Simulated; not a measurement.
Start from `O[SiH](Br)O[SiH3]` and change one atom or group to get `O[SiH]([SiH3])O[SiH3]`.

PBE0-D4/def2-TZVP geometries, multiplicity 1. Each molecule was computed in one conformer, which needn't be the lowest.

Scalar relativity is left out up to krypton.

```tsv
property	`O[SiH](Br)O[SiH3]`
zero-point energy (PBE0-D4/def2-TZVP) / kJ/mol	143.8
LUMO energy (B3LYP/def2-TZVPP) / eV	-0.24
LUMO energy (PBE/def2-TZVPP) / eV	-0.88
size of the dipole moment (ωB97M-V/def2-TZVPP) / D	1.26
HOMO energy (B3LYP/def2-TZVPP) / eV	-8.32
HOMO energy (ωB97M-V/def2-TZVPP) / eV	-10.87
```

Task: Give the same properties after the change, and the shifts. (Estimate.)

Result: the program gave:
| property | `O[SiH]([SiH3])O[SiH3]` | shift |
| --- | --- | --- |
| zero-point energy (PBE0-D4/def2-TZVP) / kJ/mol | 205.1 | 61.3 |
| LUMO energy (B3LYP/def2-TZVPP) / eV | -0.52 | -0.28 |
| LUMO energy (PBE/def2-TZVPP) / eV | -1.17 | -0.29 |
| size of the dipole moment (ωB97M-V/def2-TZVPP) / D | 1.31 | 0.05 |
| HOMO energy (B3LYP/def2-TZVPP) / eV | -7.60 | 0.72 |
| HOMO energy (ωB97M-V/def2-TZVPP) / eV | -9.87 | 1.00 |

With PBE0 the HOMO rises by 0.81 eV and the LUMO falls by 0.32 eV, so the gap narrows by about 1.13 eV. PBE moves the HOMO by 0.68 eV and ωB97M-V by 1.00 eV. The zero-point energy changes by 61.3 kJ/mol with +9 modes. Dipoles are sizes alone; their direction can turn.

B3LYP here is the variant with VWN-RPA as its local correlation; programs differ in this.

Spin–orbit coupling is left out; it splits and shifts lone-pair levels of the heavy atoms by tenths of an eV.

Wall-clock times of runs on species here (10 to 13 atoms): PBE0-D4/def2-TZVPP single point (2 runs), 3.6 to 10 s each on 2 to 4 threads; PBE0-D4/def2-TZVP relaxation (2 runs), 80 s to 4.5 min each on 2 to 4 threads, plus one NVIDIA H100 GPU for one of the runs. The processor was AMD EPYC 7B13 (where recorded). Some hosts and some GPUs were shared, and the program was a development build.
